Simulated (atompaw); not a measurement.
**Pt (Z = 78): PAW (atompaw) pseudisation with LDA (PW92), scalar-relativistic reference atom.**

atompaw 4.2.0.5 was run on this input:

```
Pt 78
LDA-PW scalarrelativistic loggrid 2001 logderivrange -10 5 376
6 6 5 4 0 0
6 0 0.75
6 1 0
5 2 9
0 0 0
c
c
c
c
v
v
c
c
c
v
v
c
c
v
c
2
2.35 2.35 1.60 1.80
n
n
y
1.1
n
custom polynom vanderbiltortho sinc
3 0 troulliermartins
1.70
2.35
1.75
2.35
2.35
2.35
PWSCFOUT
UPFDX 0.0125d0 UPFXMIN -7.d0 UPFZMESH 78.d0
END
```

Command:

```bash
atompaw < Pt.input > Pt.log
```

The program printed (summary file):

```
Completed calculations for Pt (AE)

 Exchange-correlation type: LDA, Perdew-Wang correlation

 Radial integration grid is logarithmic
 r0 =   8.7953405E-05 h =   6.8603656E-03   n =      2001 rmax =   8.0000000E+01

 Scalar relativistic calculation

 AEatom converged in  38 iterations
   nz     =  78.00
   delta  =       1.073731812719E-15

 All Electron Orbital energies:
  n  l      occupancy      energy
  1  0      2.0000000E+00 -5.7606481E+03
  2  0      2.0000000E+00 -1.0122027E+03
  3  0      2.0000000E+00 -2.3784238E+02
  4  0      2.0000000E+00 -5.1172873E+01
  5  0      2.0000000E+00 -7.6555857E+00
  6  0      7.5000000E-01 -5.6637862E-01
  2  1      6.0000000E+00 -8.7749895E+02
  3  1      6.0000000E+00 -1.9862499E+02
  4  1      6.0000000E+00 -3.8308903E+01
  5  1      6.0000000E+00 -4.2816739E+00
  6  1      0.0000000E+00 -1.6976165E-01
  3  2      1.0000000E+01 -1.5604869E+02
  4  2      1.0000000E+01 -2.2690858E+01
  5  2      9.0000000E+00 -6.1189322E-01
  4  3      1.4000000E+01 -5.3250165E+00

 Total energy
   Total                    :   -36806.35038936547789

 ---
 Completed calculations for Pt (SC)

 Exchange-correlation type: LDA, Perdew-Wang correlation

 Radial integration grid is logarithmic
 r0 =   8.7953405E-05 h =   6.8603656E-03   n =      2001 rmax =   8.0000000E+01

 Scalar relativistic calculation

 SCatom converged in   4 iterations
   nz     =  78.00
   delta  =       6.418136972753E-16

 Valence Electron Orbital energies:
  n  l      occupancy      energy
   5  0      2.0000000E+00 -7.6555857E+00
   6  0      7.5000000E-01 -5.6637862E-01
   5  1      6.0000000E+00 -4.2816739E+00
   6  1      0.0000000E+00 -1.6976165E-01
   5  2      9.0000000E+00 -6.1189322E-01

 Total energy
   Total                    :   -36806.35038935291232
   Valence                  :     -895.69792742328843

 PAW parameters:
       lmax =            2
         rc =    2.3531678991492910
        irc =         1487
   rc_shape =    2.3531678991492910
    rc_vloc =    1.6024993171444299
    rc_core =    1.8007382865452717
   Vloc: Norm-conserving Troullier-Martins with l= 3;e=   0.0000E+00
   Projector type: polynomial pseudization + Vanderbilt ortho.
   Sinc^2 compensation charge shape zeroed at rc

 Number of basis functions     6
 No.   n  nodes  l      Energy         Cp coeff         Occ
  1    5    4    0   -0.7655586E+01  0.8986697E-01  0.2000000E+01
  2    6    5    0   -0.5663786E+00  0.2164986E+01  0.7500000E+00
  3    5    3    1   -0.4281674E+01  0.3225091E+00  0.6000000E+01
  4    6    4    1   -0.1697617E+00  0.1124434E+02  0.0000000E+00
  5    5    2    2   -0.6118932E+00 -0.1900233E+01  0.9000000E+01
  6  999    3    2    0.1100000E+01 -0.2155416E+01  0.0000000E+00

 Eigenvalues of overlap operator (in the basis of projectors):
    1        3.21190951E-01
    2        7.31683775E-01
    3        1.63923537E+00
    4        1.02406485E+02
    5        1.44742571E+03
    6        4.69302479E+03

 Orbital leakage outside PAW augmentation regions
   orb  is_core?  %out_of_sphere
   1 0    T           0.00
   2 0    T           0.00
   3 0    T           0.00
   4 0    T           0.00
   5 0    F           0.08
   6 0    F          64.83
   2 1    T           0.00
   3 1    T           0.00
   4 1    T           0.00
   5 1    F           0.65
   6 1    F          90.72
   3 2    T          -0.00
   4 2    T           0.00
   5 2    F          16.28
   4 3    T           0.01

 Summary of PAW energies
   Total valence energy     :   -895.69792193532055
   Smooth energy            :    -39.94552922134910
   One center               :   -855.75239271397140
   Smooth kinetic           :     49.22539913950494
   Vloc energy              :    -75.92066880399950
   Smooth exch-corr         :    -17.15559801729346
   One-center xc            :   -670.59372951403134
```

The run took about 19 s on one core of a shared server CPU.
